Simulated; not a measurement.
Bk III, 95 electrons, occupied as [Rn] 5f9 (the NIST ground configuration).

All-electron calculation, Dirac Kohn-Sham, PBE, spin-unpolarised, spherical densities, point nucleus; open shells are shared between the two j in proportion to 2j + 1. Program: a radial shooting solver on a logarithmic mesh with Libxc functionals.

Energy parts (hartree):
part                       energy
total                 -32228.4316
kinetic                40874.2564
electron-nucleus      -84450.4106
Hartree                11876.6507
exchange-correlation    -528.9283

Orbitals (lengths in bohr, moments of r in powers of bohr; <r^-3> diverges for s and p1/2):
| orbital | occ. | eigenvalue (hartree) | <r^4> | <r^-3> | <r^2> | <r> | small-component weight |
|---|---|---|---|---|---|---|---|
| 1s1/2 | 2 | -4851.790 | 1.462e-07 | - | 0.0002239 | 0.01257 | 1.45e-01 |
| 2s1/2 | 2 | -925.1112 | 0.00001930 | - | 0.003270 | 0.05193 | 3.45e-02 |
| 2p1/2 | 2 | -893.1192 | 0.00001088 | - | 0.002228 | 0.04175 | 3.46e-02 |
| 2p3/2 | 4 | -709.2777 | 0.00002260 | 42900 | 0.003388 | 0.05270 | 2.86e-02 |
| 3s1/2 | 2 | -237.7649 | 0.0006859 | - | 0.02122 | 0.1356 | 1.19e-02 |
| 3p1/2 | 2 | -223.3054 | 0.0005769 | - | 0.01897 | 0.1270 | 1.19e-02 |
| 3p3/2 | 4 | -180.3497 | 0.0009812 | 10890 | 0.02503 | 0.1467 | 1.01e-02 |
| 3d3/2 | 4 | -158.1124 | 0.0006121 | 1949 | 0.01865 | 0.1261 | 9.99e-03 |
| 3d5/2 | 6 | -149.6853 | 0.0007099 | 1452 | 0.02024 | 0.1317 | 9.56e-03 |
| 4s1/2 | 2 | -62.76842 | 0.01355 | - | 0.09730 | 0.2933 | 4.42e-03 |
| 4p1/2 | 2 | -56.16825 | 0.01364 | - | 0.09648 | 0.2909 | 4.31e-03 |
| 4p3/2 | 4 | -44.67193 | 0.02191 | 2960 | 0.1228 | 0.3288 | 3.62e-03 |
| 4d3/2 | 4 | -34.37321 | 0.02227 | 502.9 | 0.1205 | 0.3234 | 3.41e-03 |
| 4d5/2 | 6 | -32.30305 | 0.02528 | 363.8 | 0.1286 | 0.3344 | 3.25e-03 |
| 4f5/2 | 6 | -18.73864 | 0.02461 | 92.79 | 0.1186 | 0.3190 | 2.91e-03 |
| 4f7/2 | 8 | -18.17545 | 0.02615 | 86.21 | 0.1224 | 0.3243 | 2.84e-03 |
| 5s1/2 | 2 | -14.61205 | 0.2289 | - | 0.4046 | 0.6014 | 1.49e-03 |
| 5p1/2 | 2 | -11.95381 | 0.2687 | - | 0.4346 | 0.6220 | 1.39e-03 |
| 5p3/2 | 4 | -9.06438 | 0.4373 | 740.0 | 0.5538 | 0.7023 | 1.14e-03 |
| 5d3/2 | 4 | -5.20851 | 0.6992 | 106.4 | 0.6813 | 0.7744 | 9.31e-04 |
| 5d5/2 | 6 | -4.77932 | 0.8083 | 75.59 | 0.7315 | 0.8023 | 8.75e-04 |
| 6s1/2 | 2 | -2.50830 | 5.665 | - | 1.981 | 1.331 | 3.58e-04 |
| 6p1/2 | 2 | -1.73328 | 9.276 | - | 2.490 | 1.487 | 2.84e-04 |
| 6p3/2 | 4 | -1.28498 | 17.94 | 107.1 | 3.443 | 1.748 | 2.03e-04 |
| 5f5/2 | 3.85714 | -0.67105 | 7.339 | 9.429 | 1.801 | 1.206 | 4.31e-04 |
| 5f7/2 | 5.14286 | -0.61709 | 8.817 | 8.424 | 1.948 | 1.250 | 4.07e-04 |

The highest occupied level is 5f7/2 at -16.792 eV. Summed over all electrons, <r^2> = 54.91 bohr^2, which gives a Langevin (diamagnetic) susceptibility term of -43.5 x 10^-6 cm^3/mol. The density falls to 0.001 e/bohr^3 at r = 3.64 bohr.

The calculation behind this took 0.29 s on one thread (processor not recorded).
